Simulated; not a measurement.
One change: `OBO` becomes `O=CB(O)O`.

PBE0-D4/def2-TZVP geometries, multiplicity 1. Each molecule was computed in one conformer, which needn't be the lowest.

```
                                          property  `OBO`
size of the dipole moment (ωB97M-V/def2-TZVPP) / D   1.54
           HOMO–LUMO gap (ωB97M-V/def2-TZVPP) / eV  14.11
              HOMO–LUMO gap (PBE0/def2-TZVPP) / eV  10.33
                 HOMO energy (PBE/def2-TZVPP) / eV  -7.73
  size of the dipole moment (B3LYP/def2-TZVPP) / D   1.53
               LUMO energy (B3LYP/def2-TZVPP) / eV   0.51
```

Problem. What does the change do to each property? (Estimate.)

Solution. Computed: 
```json
{"property": "size of the dipole moment (ωB97M-V/def2-TZVPP) / D", "`O=CB(O)O`": "1.66", "shift": "0.12"}
{"property": "HOMO–LUMO gap (ωB97M-V/def2-TZVPP) / eV", "`O=CB(O)O`": "10.18", "shift": "-3.93"}
{"property": "HOMO–LUMO gap (PBE0/def2-TZVPP) / eV", "`O=CB(O)O`": "5.47", "shift": "-4.86"}
{"property": "HOMO energy (PBE/def2-TZVPP) / eV", "`O=CB(O)O`": "-5.84", "shift": "1.89"}
{"property": "size of the dipole moment (B3LYP/def2-TZVPP) / D", "`O=CB(O)O`": "1.65", "shift": "0.12"}
{"property": "LUMO energy (B3LYP/def2-TZVPP) / eV", "`O=CB(O)O`": "-2.25", "shift": "-2.76"}
```

With PBE0 the HOMO rises by 1.95 eV and the LUMO falls by 2.91 eV, so the gap narrows by about 4.86 eV. PBE moves the HOMO by 1.89 eV and ωB97M-V by 2.03 eV. Dipoles are sizes alone; their direction can turn.

B3LYP here is the variant with VWN-RPA as its local correlation; programs differ in this.

Positive LUMOs are unbound, so they and the gaps depend on the basis.

Wall-clock times of runs on species here (6 to 8 atoms): PBE0-D4/def2-TZVPP single point (2 runs), 1.8 to 4.9 s each; B97M-V/def2-TZVPP single point, 4.3 s; wB97M-V/def2-TZVPP single point (2 runs), 5 to 10 s each; PBE0-D4/def2-TZVP relaxation (2 runs), 15 to 19 s each; PBE0-D4/def2-TZVP vibrational analysis, 63 s. They ran on 2 threads of AMD EPYC 7R13 or Intel Xeon 6975P-C. The hosts were shared with other jobs. The program was a development build.
